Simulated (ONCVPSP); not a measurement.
**Pseudopotential generation for Gd (Z = 64): ONCV, PBE, fully relativistic.**

Gd, optimised norm-conserving Vanderbilt (ONCV), made with ONCVPSP 4.0.1 (PBE, fully relativistic). Core [Kr] 4d10, reference 4f7 5s2 5p6 5d1 6s2. Waves: 5s+6s: rc 2.45 bohr, ncon 5, nbas 10, qcut 5.5 1/bohr, 2 projectors; 5p: rc 1.45 bohr, ncon 4, nbas 7, qcut 6.1 1/bohr, 2 projectors, debl 0.5 Ha; 5d: rc 3.40 bohr, ncon 3, nbas 7, qcut 4 1/bohr, 2 projectors, debl 1.8 Ha; 4f: rc 1.15 bohr, ncon 4, nbas 8, qcut 12.6 1/bohr, local. Local part: the f channel. Core correction: Teter function, fcfact 5.25, rcfact 1.1.

Open shells are filled in proportion to 2j + 1.

In the p channel the program set the typed energies aside and used -0.955, 0.250 Ha (j = l + 1/2; the other j can differ).

All-electron outer shells of the reference configuration (PBE, scalar-relativistic, ld1.x):

```tsv
shell	level (eV)	outermost node (bohr)	outermost maximum (bohr)
4d	-147.72	0.27	0.56
5s	-49.74	0.65	1.20
5p	-27.26	0.70	1.35
4f	-8.70	–	0.56
6s	-4.13	1.60	3.37
5d	-2.53	0.79	1.95
```

Calculated quality:

| Item | Value |
| --- | --- |
| Cutoffs needed | 84 Ha and 201 Ha (the cutoffs (Ha) at which the residual kinetic energy of the hardest occupied pseudo-wave falls to 1 and 0.1 mHa per electron) |
| Ghost test | ghosts flagged at negative energy: s at -340.1 eV, p3/2 at -91.5 eV, d5/2 at -10.9 eV, p1/2 at -61.2 eV; GHOST(+) flagged for d3/2 at 2.85 eV; a true bound ghost makes a file unfit for plane-wave use |
| Configuration tests | 2 of 4 tests not solved or not reliable |
| rms error of d²Exc/dni dnj | 7.68 mHa without and 5.18 mHa with the model core |

Note: ghosts flagged at negative energy: s at -340.1 eV, p3/2 at -91.5 eV, d5/2 at -10.9 eV, p1/2 at -61.2 eV; GHOST(+) flagged for d3/2 at 2.85 eV. A true bound ghost makes a file unfit for plane-wave use. The potential misses its own reference levels by up to 0.4 eV.

Generation and tests took about 7.1 s on one core of a shared server CPU.
